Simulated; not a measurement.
All-electron atom: the iodine ion I+ in [Kr] 4d10 5s2 5p3.5 4f0.5 (fractional occupations, a model configuration). Calculated with a radial shooting solver on a logarithmic mesh with Libxc functionals: Dirac Kohn-Sham, RPBE, spin-unpolarised, spherical densities, finite nucleus; open shells are shared between the two j in proportion to 2j + 1; Fermi nuclear charge, rms radius 4.75 fm.

Radial electron density D(r) = 4 pi r^2 rho(r):

```
   r/bohr * D(r) (the largest magnitude, 86.6, reaches the edge; | marks zero)
 0.001827 |  *
 0.002556 |     *
 0.003549 |         *
 0.004926 |               *
 0.006838 |                      *
 0.009569 |                                *
  0.01328 |                                        *
  0.01844 |                                           *
   0.0256 |                                         *
  0.03582 |                                      *
  0.04973 |                                         *
  0.06903 |                                                    *
  0.09583 |                                                      *
   0.1341 |                                          *
   0.1861 |                                         *
   0.2584 |                                              *
   0.3587 |                            *
    0.502 |              *
   0.6968 |                 *
   0.9673 |           *
    1.343 |    *
    1.864 |  *
    2.609 |*
    3.621 *
    5.027 *
    6.978 *
    9.765 *
    13.56 *
    18.82 *
```

D(r) has 5 maxima, at r = 0.0192, 0.0843, 0.242, 0.697, 8.94 bohr, and minima at 0.0373, 0.160, 0.510, 6.04 bohr, inside which lie 2.02, 11.22, 28.97, 51.58 electrons.

The run behind this needed 0.16 s (wall time) on one thread of Arm Neoverse V2. The host was shared with other jobs.
